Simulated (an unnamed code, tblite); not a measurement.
Removing and adding an electron: GaH2(OEt) (C2H7GaO). Charge 0, multiplicity 1. Geometry: r2SCAN-D4/def2-SVP. The unnamed code, gas phase; energy differences of separate SCF runs; the oxidised species was run as a doublet alone; the reduced species was run as a doublet alone.

```
atom   x (Å)   y (Å)   z (Å)
 Ga1   2.161   0.320   0.539
  H2   2.915   1.249   1.525
  H3   2.610  -0.991  -0.180
  O4   0.506   0.880   0.175
  C5  -0.409   0.204  -0.661
  C6  -1.547  -0.387   0.152
  H7  -0.813   0.931  -1.392
  H8   0.087  -0.597  -1.250
  H9  -2.299  -0.856  -0.503
 H10  -1.172  -1.153   0.851
 H11  -2.040   0.399   0.744
```

The xTB rows come from tblite.

```json
{"level": "GFN1-xTB", "−HOMO (eV)": "11.87", "vertical IE (eV)": "14.83", "−LUMO (eV)": "4.89", "vertical EA (eV)": "1.96", "HOMO–LUMO gap (eV)": "6.98", "IE − EA (eV)": "12.87", "remarks": "–"}
{"level": "GFN2-xTB", "−HOMO (eV)": "11.29", "vertical IE (eV)": "14.09", "−LUMO (eV)": "6.41", "vertical EA (eV)": "3.33", "HOMO–LUMO gap (eV)": "4.88", "IE − EA (eV)": "10.75", "remarks": "–"}
{"level": "PBE-D4/def2-TZVP", "−HOMO (eV)": "6.42", "vertical IE (eV)": "9.66", "−LUMO (eV)": "1.97", "vertical EA (eV)": "–", "HOMO–LUMO gap (eV)": "4.45", "IE − EA (eV)": "–", "remarks": "–"}
{"level": "PBE-D4/def2-TZVPD", "−HOMO (eV)": "6.45", "vertical IE (eV)": "–", "−LUMO (eV)": "2.01", "vertical EA (eV)": "-0.21", "HOMO–LUMO gap (eV)": "4.44", "IE − EA (eV)": "–", "remarks": "HOMO above zero (-1 doublet)"}
{"level": "r2SCAN-D4/def2-TZVP", "−HOMO (eV)": "6.68", "vertical IE (eV)": "9.76", "−LUMO (eV)": "1.68", "vertical EA (eV)": "–", "HOMO–LUMO gap (eV)": "5.00", "IE − EA (eV)": "–", "remarks": "–"}
{"level": "r2SCAN-D4/def2-TZVPD", "−HOMO (eV)": "6.70", "vertical IE (eV)": "–", "−LUMO (eV)": "1.70", "vertical EA (eV)": "-0.17", "HOMO–LUMO gap (eV)": "5.00", "IE − EA (eV)": "–", "remarks": "HOMO above zero (-1 doublet)"}
{"level": "PBE0-D4/def2-TZVP", "−HOMO (eV)": "7.82", "vertical IE (eV)": "9.89", "−LUMO (eV)": "1.20", "vertical EA (eV)": "–", "HOMO–LUMO gap (eV)": "6.63", "IE − EA (eV)": "–", "remarks": "–"}
{"level": "PBE0-D4/def2-TZVPD", "−HOMO (eV)": "7.84", "vertical IE (eV)": "–", "−LUMO (eV)": "1.24", "vertical EA (eV)": "-0.25", "HOMO–LUMO gap (eV)": "6.60", "IE − EA (eV)": "–", "remarks": "HOMO above zero (-1 doublet)"}
```

   A HOMO above zero means that the electron is unbound at that level or that self-interaction error raises the level; the energy of removing that electron tells which. Raw xTB energy differences between charge states are shifted by several eV; the methods need an empirical correction for them. A negative affinity means that the extra electron isn't bound; its size then hangs on the basis.

Wall time of the runs with 11 atoms in the input: PBE-D4/def2-TZVPD single point in the unnamed code (2 runs), 7.5 to 14 s each on 4 threads; PBE-D4/def2-TZVP single point in the unnamed code (2 runs), 7 to 15 s each on 4 threads; PBE0-D4/def2-TZVPD single point in the unnamed code (2 runs), 9 to 20 s each on 4 threads; r2SCAN-D4/def2-TZVPD single point in the unnamed code (2 runs), 12 to 21 s each on 4 threads; r2SCAN-D4/def2-TZVP single point in the unnamed code (2 runs), 8 to 29 s each on 4 threads; PBE0-D4/def2-TZVP single point in the unnamed code (2 runs), 11 to 30 s each on 4 threads. They ran on Intel Xeon at 2.5 GHz. The times give a sense of scale, and aren't a controlled comparison. The hosts were shared, and the unnamed code was a development build.
